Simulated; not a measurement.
Values are calculated unless marked as measured or tabulated.
Species: Ge2+. Configuration: [Ne] 3s2 3p5 3d10 4s2 4d1 (not the ground configuration).

Level of theory: Dirac Kohn-Sham, LDA (Slater exchange, Perdew-Zunger correlation), spin-unpolarised, spherical densities, finite nucleus; open shells fill j = l - 1/2 first; Fermi nuclear charge, rms radius 4.0742 fm (a radial shooting solver on a logarithmic mesh with Libxc functionals).

Energy parts (hartree):
part                       energy
total                 -2090.29318
kinetic                2133.95901
electron-nucleus      -5011.03856
Hartree                 861.99339
exchange-correlation    -75.20702

Orbitals (lengths in bohr, moments of r in powers of bohr; <r^-3> diverges for s and p1/2):
| orbital | occ. | eigenvalue (hartree) | <r> | <r^-3> | <r^2> |
|---|---|---|---|---|---|
| 1s1/2 | 2 | -403.5205 | 0.04706 | - | 0.002980 |
| 2s1/2 | 2 | -51.72580 | 0.2101 | - | 0.05211 |
| 2p1/2 | 2 | -46.23569 | 0.1813 | - | 0.04036 |
| 2p3/2 | 4 | -45.06453 | 0.1849 | 959.0 | 0.04185 |
| 3s1/2 | 2 | -7.48609 | 0.6203 | - | 0.4435 |
| 3p1/2 | 2 | -5.66339 | 0.6325 | - | 0.4701 |
| 3p3/2 | 3 | -5.50197 | 0.6428 | 133.2 | 0.4854 |
| 3d3/2 | 4 | -2.38025 | 0.6943 | 15.51 | 0.6046 |
| 3d5/2 | 6 | -2.35705 | 0.6985 | 15.08 | 0.6120 |
| 4s1/2 | 2 | -1.30302 | 1.813 | - | 3.732 |
| 4d3/2 | 1 | -0.42792 | 3.245 | 0.7851 | 12.14 |
| 4d5/2 | 0 | -0.42677 | 3.254 | 0.7698 | 12.21 |

The highest occupied level is 4d3/2 at -11.644 eV. The electron density at the nucleus is 3.159e+04 e/bohr^3. The density falls to 0.001 e/bohr^3 at r = 4.14 bohr.

Run on one thread of a shared host, so times are rough (Arm Neoverse N1): 0.14 s of CPU time, 0.14 s wall, 15 iterations on 2198 mesh points.
